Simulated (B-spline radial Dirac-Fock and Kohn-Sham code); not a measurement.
Model: Dirac-Fock ΔSCF + Breit + QED. Program: an atomic code on a B-spline grid. Correlation and solid-state effects are left out.

**Question.** An atom or ion in its tabulated ground configuration has these computed binding energies (the last is its least bound level). Which is it?

```
level  binding energy (eV)
   L2              19125.1
   L3              17355.7
   M1               8100.6
```

**Answer.** Pt⁶⁷⁺: Z = 78 with 11 electrons, [Ne] 3s1.

**Question.** Identify the element and charge state from the binding energies below (tabulated ground configuration; the least bound level is included).

```
level  binding energy (eV)
   1s              78579.3
   3s               3491.5
3p1/2               3218.8
3d3/2               2390.3
3d5/2               2309.9
4p1/2                800.1
5p3/2                218.3
```

**Answer.** Pt¹⁰⁺: Z = 78 with 68 electrons, [Xe] 4f14. The hydrogen-like estimate √(E/Ry) = 76.0 for the K level lies 2.0 below Z (screening lowers it, relativity raises it); the outermost level, at 218.3 eV, fixes the charge.

**Question.** An atom or ion in its tabulated ground configuration has these computed binding energies (the last is its least bound level). Which is it?

| level | binding energy (eV) |
| --- | --- |
| K | 182986.8 |
| L1 | 46191.5 |
| L2,3 | 39780.9 |

**Answer.** Bh¹⁰⁰⁺: Z = 107 with 7 electrons, [He] 2s2 2p3. The hydrogen-like estimate √(E/Ry) = 116.0 for the K level lies 9.0 above Z (screening lowers it, relativity raises it); the outermost level, at 39780.9 eV, fixes the charge.

**Question.** Identify the element and charge state from the binding energies below (tabulated ground configuration; the least bound level is included).

```
level  binding energy (eV)
3p1/2               5016.7
3p3/2               4492.5
   4s               2138.3
4p3/2               1853.7
4d3/2               1633.8
4d5/2               1604.0
   4f               1345.7
```

**Answer.** Bi³⁴⁺: Z = 83 with 49 electrons, [Kr] 4d10 4f3.
